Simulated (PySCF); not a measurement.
These compounds are isomers of formula C6H7O3P.

A. SMILES COC(=O)c1occ(C)p1
B. `COC(=O)c1cpc(C)o1`
C. `O=C(OC)C1=C(C)OC=P1`
D. SMILES O=[P@@](C=C)(O)c1ccoc1
E. `COC(=O)c1coc(C)p1`
F. SMILES COC(=O)c1ocpc1C

Spectrum 1. ¹³C{¹H} NMR (computed): δ 190.5 (CH), 165.8 (C), 164.9 (C), 152.7 (C), 53.4 (CH3), 18.4 (CH3).

Spectrum 2. ¹³C{¹H} NMR (computed): δ 153.3 (CH), 148.5 (CH), 141.2 (CH), 139.0 (CH2), 126.9 (C), 117.4 (CH).

Spectrum 3. ¹³C{¹H} NMR (computed): δ 209.8 (C), 163.2 (C), 157.5 (C), 147.0 (CH), 51.0 (CH3), 22.5 (CH3).

Spectrum 4. ¹³C{¹H} NMR (computed): δ 208.1 (C), 168.8 (C), 156.6 (CH), 144.6 (C), 50.0 (CH3), 21.4 (CH3).

Spectrum 5. ¹³C{¹H} NMR (computed): δ 191.8 (C), 165.2 (C), 155.7 (CH), 152.8 (C), 51.9 (CH3), 14.8 (CH3).

Spectrum 6. ¹³C{¹H} NMR (computed): δ 187.3 (CH), 173.7 (C), 172.0 (C), 133.4 (C), 53.3 (CH3), 18.9 (CH3).

PySCF 2.14 calculation with shieldings: GIAO PBE0/pcSseg-1 and structure optimised with GFN2-xTB; in vacuum, equivalent nuclei averaged, one conformer, no relativistic terms.

δ = σ(ref) − σ, references computed at the same level: ¹³C (σref 186.93) against TMS. Splittings of carbon signals by F and P are missing where no couplings were computed. Shifts are as computed. Against solution values, carbons near 30 ppm lie about +3 ppm off and those near 130 ppm about +5 ppm. Of 1211 compounds with measured shifts, 218 miss one by over three times the rms of a fit or turn the order of signals round; such compounds aren't used in these exercises.

Match each spectrum to its structure.

Results:

1–F, 2–D, 3–B, 4–E, 5–A, 6–C.

- Spectrum 1 (F): 6 ¹³C signals; δC 165.8 is an ester carbonyl carbon; δC 53.4 is a methyl carbon bonded to O.
- Spectrum 2 (D): 6 ¹³C signals; δC 141.2 is an alkene CH; δC 139.0 is a terminal =CH2 carbon.
- Spectrum 3 (B): 6 ¹³C signals; δC 163.2 is an ester carbonyl carbon; δC 51.0 is a methyl carbon bonded to O.
- Spectrum 4 (E): 6 ¹³C signals; δC 168.8 is an ester carbonyl carbon; δC 50.0 is a methyl carbon bonded to O.
- Spectrum 5 (A): 6 ¹³C signals; δC 165.2 is an ester carbonyl carbon; δC 51.9 is a methyl carbon bonded to O.
- Spectrum 6 (C): 6 ¹³C signals; δC 172.0 is an ester carbonyl carbon; δC 53.3 is a methyl carbon bonded to O.

Timing: 6 timed runs behind this (PBE0/pcSseg-1 NMR shielding; inputs of 17 atoms) needed 35 to 96 s of wall time each (median 43 s), on one thread of various AMD EPYC, Arm Neoverse and Intel Xeon processors (where recorded). Some hosts were shared, so the times are rough.
